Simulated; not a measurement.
Consider the ligand exchange at the Si–C bond: `CC(O)(F)[SiH2]F` + `C[SiH2]O` → `C[SiH2]O[SiH2]F` + `CC(O)F`.

Isolated molecules relaxed with PBE0-D4/def2-TZVP; ΔE leaves out vibrations. CBS: MP2 limit from def2 TZ/QZ plus the TZ coupled-cluster correction, frozen cores. This one scheme is used for every species. Functionals use def2-TZVPP. B3LYP here is the variant with VWN-RPA as its local correlation; programs differ in this. One conformer a species, not always the lowest.

```csv
level,ΔE (kJ/mol),difference from CCSD(T)/CBS
PBE-D4,-144.5,19.4
ωB97X-V,-160.0,3.9
ωB97M-V,-159.5,4.4
B2PLYP,-167.2,-3.3
PBE,-145.8,18.1
B3LYP,-164.9,-1.0
CCSD/def2-TZVPP,-169.3,-5.4
CCSD(T)/def2-TZVPP,-164.7,-0.8
SCS-MP2/def2-QZVPP,-171.3,-7.4
CCSD/CBS(def2),-168.4,-4.5
CCSD(T)/CBS,-163.9,0
```

Largest T1 diagnostic among the species: 0.012.

From PBE to PBE0 (25 % exact exchange), in def2-TZVPP and without D4, ΔE moves by −10.9 kJ/mol. In def2-TZVPP, CCSD(T) changes the Hartree–Fock value by +28.1 kJ/mol (the triples alone add +4.5 kJ/mol) and MP2 changes it by +25.2 kJ/mol.

CCSD(T)/CBS has its own doubt, a few kJ/mol and more with outer-core shells, so smaller differences from it don't rank the levels.

Wall times of runs on species here (9 to 12 atoms): PBE-D4/def2-TZVPP single point (4 runs), 2.6 to 11 s each; CCSD(T)/def2-TZVPP single point (4 runs), 56 s to 6.9 min each. They ran on 2 to 4 threads of various Arm Neoverse and Intel Xeon processors (where recorded). Some hosts were shared, so the times are rough. The program was a development build.
